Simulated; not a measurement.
Reaction (ligand exchange at the Sb–Te bond): `[SbH2][TeH]` + `CC(=N)O` → `C/C(O)=[N]\[SbH2]` + H₂Te

Calculated with an electronic-structure code (gas phase, PBE0-D4/def2-TZVP geometries, no zero-point term in ΔE). CCSD(T)/CBS adds triple-zeta CCSD(T) − MP2 to the extrapolated MP2 energy (def2 sets, frozen cores). Functionals use def2-TZVPP. B3LYP here is the variant with VWN-RPA as its local correlation; programs differ in this. def2 core potentials past Kr. For Sb, Te outer-core shells are correlated without core-valence functions, which leaves a few kJ/mol of doubt a bond. Each species was taken in one conformer, which may not be the lowest.

`[SbH2][TeH]`:

```xyz
5

Sb   -0.807   -1.056    0.183
Te    0.729    0.250   -1.709
H    -1.539    0.366    0.783
H     0.386   -0.993    1.405
H     1.231    1.433   -0.662
```

`CC(=N)O`:

Cartesian coordinates in Å:
```
C 0.855 -0.187 -0.567
C -0.355 0.034 0.280
N -1.255 0.914 0.171
O -0.428 -0.867 1.277
H 1.755 -0.114 0.048
H 0.832 -1.194 -0.988
H 0.908 0.541 -1.373
H -1.080 1.526 -0.618
H -1.231 -0.653 1.771
```

`C/C(O)=[N]\[SbH2]`:

Cartesian coordinates in Å:
```
C -0.906 1.027 -0.019
C 0.435 0.535 0.432
O 1.220 1.555 0.845
N 0.886 -0.643 0.450
Sb -0.254 -2.254 -0.046
H -1.013 0.860 -1.094
H -1.699 0.467 0.481
H -1.031 2.088 0.190
H 2.062 1.152 1.100
H 1.073 -3.073 -0.744
H -0.772 -1.712 -1.596
```

H₂Te:

```xyz
3

Te    0.360   -0.537    0.432
H     0.119   -0.315   -1.191
H    -0.479    0.852    0.759
```

```json
{"level": "BLYP-D4", "ΔE (kcal/mol)": "22.3", "difference from CCSD(T)/CBS": "-1.9"}
{"level": "B97M-V", "ΔE (kcal/mol)": "20.7", "difference from CCSD(T)/CBS": "-3.5"}
{"level": "revPBE", "ΔE (kcal/mol)": "25.6", "difference from CCSD(T)/CBS": "1.4"}
{"level": "BLYP", "ΔE (kcal/mol)": "24.3", "difference from CCSD(T)/CBS": "0.1"}
{"level": "B3LYP", "ΔE (kcal/mol)": "25.3", "difference from CCSD(T)/CBS": "1.1"}
{"level": "r2SCANh", "ΔE (kcal/mol)": "25.2", "difference from CCSD(T)/CBS": "1.0"}
{"level": "r2SCAN0", "ΔE (kcal/mol)": "26.2", "difference from CCSD(T)/CBS": "2.0"}
{"level": "BHLYP", "ΔE (kcal/mol)": "26.2", "difference from CCSD(T)/CBS": "2.0"}
{"level": "MP2/def2-TZVPP", "ΔE (kcal/mol)": "22.8", "difference from CCSD(T)/CBS": "-1.4"}
{"level": "HF/def2-QZVPP", "ΔE (kcal/mol)": "27.3", "difference from CCSD(T)/CBS": "3.1"}
{"level": "CCSD(T)/CBS", "ΔE (kcal/mol)": "24.2", "difference from CCSD(T)/CBS": "0"}
```

Largest T1 diagnostic among the species: 0.015.

In def2-TZVPP, CCSD(T) changes the Hartree–Fock value by −5.5 kcal/mol (the triples alone add −0.9 kcal/mol) and MP2 changes it by −4.7 kcal/mol. The D4 term adds −1.3 kcal/mol with B3LYP and −0.8 kcal/mol with PBE0; it sums over pairs of atoms, weighted by their polarisabilities, and B3LYP, whose exchange is more repulsive, gets the larger term. Leaving LDA and LC-ωPBE aside and taking each functional with its dispersion term where it has one, the values, not all of them listed here, spread over 5.1 kcal/mol, from B97M-V to BHLYP-D4. LDA lies −1.6 kcal/mol from PBE without D4.

CCSD(T)/CBS has its own doubt, a few kJ/mol and more with outer-core shells, so smaller differences from it don't rank the levels.

Wall-clock times of runs on species here (3 to 11 atoms): BLYP-D4/def2-TZVPP single point (4 runs), 0.25 to 13 s each on 2 to 4 threads; BHLYP-D4/def2-TZVPP single point (4 runs), 0.3 to 14 s each on 2 to 4 threads; CCSD(T)/def2-QZVPP single point, 3 s on 2 threads; B97M-V/def2-TZVPP single point (4 runs), 0.9 to 33 s each on 2 to 4 threads; MP2/def2-QZVPP single point (3 runs), 6 to 21 s each on 2 to 4 threads; PBE0-D4/def2-TZVP vibrational analysis (4 runs), 1.5 s to 7.9 min each on 2 to 4 threads. They ran on various Arm Neoverse and Intel Xeon processors (where recorded). Some hosts were shared, so the times are rough. The program was a development build.
